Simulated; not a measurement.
The numbers below are computed, except where a source is named.
Gd21+, configuration [Kr] 4d7 (the NIST ground configuration).

Code: a radial shooting solver on a logarithmic mesh with Libxc functionals. Model: Dirac Kohn-Sham, PBEsol, spin-unpolarised, spherical densities, finite nucleus; open shells fill j = l - 1/2 first; Fermi nuclear charge, rms radius 5.1569 fm.

Energy parts (eV):
| part | energy |
|---|---|
| total | -302033.05 |
| kinetic | 329754.48 |
| electron-nucleus | -716591.98 |
| Hartree | 90904.09 |
| exchange-correlation | -6099.65 |

Orbitals (lengths in bohr, moments of r in powers of bohr; r(max) is where P^2 peaks; r(90%) holds 90 % of the orbital's charge):
| orbital | occ. | eigenvalue (eV) | <r^2> | r(max) | <1/r> | r(90%) | small-component weight |
|---|---|---|---|---|---|---|---|
| 1s1/2 | 2 | -50602.63 | 0.0006553 | 0.01392 | 71.62 | 0.0396 | 5.68e-02 |
| 2s1/2 | 2 | -8838.182 | 0.01022 | 0.07920 | 17.09 | 0.144 | 1.25e-02 |
| 2p1/2 | 2 | -8422.997 | 0.007420 | 0.05982 | 17.07 | 0.128 | 1.26e-02 |
| 2p3/2 | 4 | -7727.676 | 0.008654 | 0.06565 | 15.08 | 0.137 | 1.17e-02 |
| 3s1/2 | 2 | -2406.299 | 0.06775 | 0.2243 | 6.249 | 0.357 | 4.00e-03 |
| 3p1/2 | 2 | -2226.829 | 0.06304 | 0.2115 | 6.166 | 0.350 | 3.94e-03 |
| 3p3/2 | 4 | -2083.113 | 0.06995 | 0.2237 | 5.665 | 0.367 | 3.69e-03 |
| 3d3/2 | 4 | -1773.680 | 0.05569 | 0.1776 | 5.540 | 0.339 | 3.56e-03 |
| 3d5/2 | 6 | -1742.321 | 0.05760 | 0.1811 | 5.416 | 0.344 | 3.49e-03 |
| 4s1/2 | 2 | -898.4767 | 0.3108 | 0.5033 | 2.764 | 0.748 | 1.43e-03 |
| 4p1/2 | 2 | -826.3810 | 0.3184 | 0.5045 | 2.681 | 0.762 | 1.37e-03 |
| 4p3/2 | 4 | -789.1113 | 0.3457 | 0.5272 | 2.520 | 0.793 | 1.29e-03 |
| 4d3/2 | 4 | -669.1058 | 0.3585 | 0.5230 | 2.370 | 0.821 | 1.17e-03 |
| 4d5/2 | 3 | -661.6013 | 0.3669 | 0.5297 | 2.332 | 0.830 | 1.15e-03 |

The highest occupied level is 4d5/2 at -661.60 eV. The density falls to 0.001 e/bohr^3 at r = 1.48 bohr. Summed over all electrons, <r^2> = 6.357 bohr^2, which gives a Langevin (diamagnetic) susceptibility term of -5.03 x 10^-6 cm^3/mol.

The run behind this took 0.11 s of wall time on one thread (processor not recorded).
